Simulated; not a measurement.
Reaction (ligand exchange at a B–C bond): `BOC(B)O` + `FC1N[SiH2]1` → `BN1[SiH2]C1F` + `BOCO`

Gas-phase electronic energies from the program, PBE0-D4/def2-TZVP geometries. CCSD(T)/CBS is the MP2 limit (def2-TZVPP, def2-QZVPP) plus CCSD(T) − MP2 in def2-TZVPP, frozen cores. Each species was taken in one conformer, which may not be the lowest. Close contacts that the SMILES don't draw, and that count in the energies: B···O 1.72 Å in `BOC(B)O`.

```tsv
species	MP2/def2-TZVPP energy (Eh)
`BOC(B)O`	-241.39068
`FC1N[SiH2]1`	-483.80211
`BN1[SiH2]C1F`	-509.19897
`BOCO`	-216.05575
```

Work out ΔE.

ΔE = (-509.19897) + (-216.05575) − (-241.39068) − (-483.80211) = -0.06193 Eh = -162.6 kJ/mol. CCSD(T)/CBS gives -161.2 kJ/mol.

Largest T1 diagnostic among the species: 0.014.

From PBE to PBE0 (25 % exact exchange), in def2-TZVPP and without D4, ΔE moves by −7.6 kJ/mol. In def2-TZVPP, CCSD(T) changes the Hartree–Fock value by +28.4 kJ/mol (the triples alone add +4.3 kJ/mol) and MP2 changes it by +29.5 kJ/mol.

Wall-clock times of runs on species here (8 to 11 atoms): PBE0-D4/def2-TZVPP single point (4 runs), 2.2 to 3.7 s each; PBE0-D4/def2-TZVP vibrational analysis (3 runs), 98 s to 2 min each. They ran on 2 to 4 threads of Arm Neoverse V1 or Intel Xeon Platinum 8375C. The hosts were shared with other jobs. The program was a development build.
